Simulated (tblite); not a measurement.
C11H7BrO.
Numbering: `[O:1]=[CH:2][c:3]1[cH:4][cH:5][cH:6][c:7]2[c:8]([Br:9])[cH:10][cH:11][cH:12][c:13]12` (hydrogens: H14 on C2; H15 on C4; H16 on C5; H17 on C6; H18 on C10; H19 on C11; H20 on C12)

Computed with GFN2-xTB (tblite), gas phase: L-BFGS steps from a force-field or distance-geometry start until the largest atomic force falls under 0.01 eV/Å.

Step 0: E = -958.8814 eV
```
atom  x, y, z in Å  |  force x, y, z in eV/Å
O1     -3.4185   -1.8447    0.0433    0.583   0.016  -0.032
C2     -2.2067   -1.7794    0.0646   -0.360   0.298   0.105
C3     -1.4572   -0.4984   -0.0015   -1.415   0.317  -0.152
C4     -2.2555    0.6665   -0.1252    0.332  -1.302   0.255
C5     -1.6579    1.9035   -0.1890    0.828   0.628  -0.102
C6     -0.2730    2.0036   -0.1675   -0.178   0.346   0.024
C7      0.5697    0.8697   -0.0566   -0.007   0.602   0.047
C8      1.9936    0.9588   -0.0152    0.178  -1.093   0.041
Br9     2.9272    2.6125   -0.1209   -0.245   0.064  -0.008
C10     2.7844   -0.1853    0.0959   -0.023   1.100  -0.123
C11     2.1968   -1.4363    0.1701   -1.365  -0.281   0.046
C12     0.8062   -1.5518    0.1430    0.833   0.112   0.068
C13    -0.0473   -0.4173    0.0396    0.814  -0.491  -0.078
H14    -1.6154   -2.7113    0.1600    0.019   0.214  -0.054
H15    -3.3443    0.5961   -0.1398    0.437  -0.257  -0.012
H16    -2.2700    2.8018   -0.2710    0.263  -0.259   0.026
H17     0.1556    3.0083   -0.2273    0.039  -0.463   0.021
H18     3.8715   -0.1085    0.1158   -0.348   0.118   0.003
H19     2.8184   -2.3213    0.2642   -0.179   0.189  -0.053
H20     0.4173   -2.5560    0.2145   -0.207   0.139  -0.024
```

Question: Estimate the geometry and energy of step 1. (The exact step hangs on the optimiser's Hessian estimate; all steps are aligned on step 0, rigid shifts and turns removed.)

Answer: E = -958.9562 eV, largest force 0.564 eV/Å
```
atom  x, y, z in Å  |  force x, y, z in eV/Å
O1     -3.4102   -1.8444    0.0428   -0.474  -0.090  -0.035
C2     -2.2118   -1.7751    0.0661    0.429   0.080   0.097
C3     -1.4774   -0.4939   -0.0037    0.382  -0.319  -0.013
C4     -2.2507    0.6479   -0.1216    0.199   0.401   0.084
C5     -1.6461    1.9125   -0.1905    0.113  -0.400  -0.024
C6     -0.2756    2.0086   -0.1671    0.087   0.229   0.029
C7      0.5696    0.8783   -0.0559   -0.063  -0.258   0.087
C8      1.9962    0.9432   -0.0147   -0.248   0.027  -0.046
Br9     2.9237    2.6134   -0.1210   -0.242   0.051  -0.008
C10     2.7841   -0.1696    0.0941   -0.141  -0.461  -0.001
C11     2.1773   -1.4403    0.1708    0.416   0.379   0.036
C12     0.8180   -1.5502    0.1440   -0.383  -0.281   0.050
C13    -0.0357   -0.4243    0.0385   -0.162   0.298  -0.139
H14    -1.6152   -2.7082    0.1592    0.035   0.267  -0.046
H15    -3.3380    0.5924   -0.1400    0.344  -0.250  -0.005
H16    -2.2662    2.7981   -0.2706    0.176  -0.130   0.010
H17     0.1562    3.0017   -0.2270    0.153  -0.167   0.006
H18     3.8665   -0.1068    0.1159   -0.209   0.132   0.000
H19     2.8159   -2.3185    0.2635   -0.268   0.265  -0.055
H20     0.4143   -2.5540    0.2142   -0.142   0.229  -0.028
```

The energy changes by -0.0747 eV. The first-order estimate −F·Δx gives -0.1883 eV and the mean of the old and new forces, exact on a quadratic surface, -0.0740 eV. The step makes an angle of 0° with the force vector and moves no atom by more than 0.021 Å.

What follows is the cost of the whole relaxation. Hardware: one thread of an Arm Neoverse V1, no GPU, shared host. Cost: 0.24 s wall.
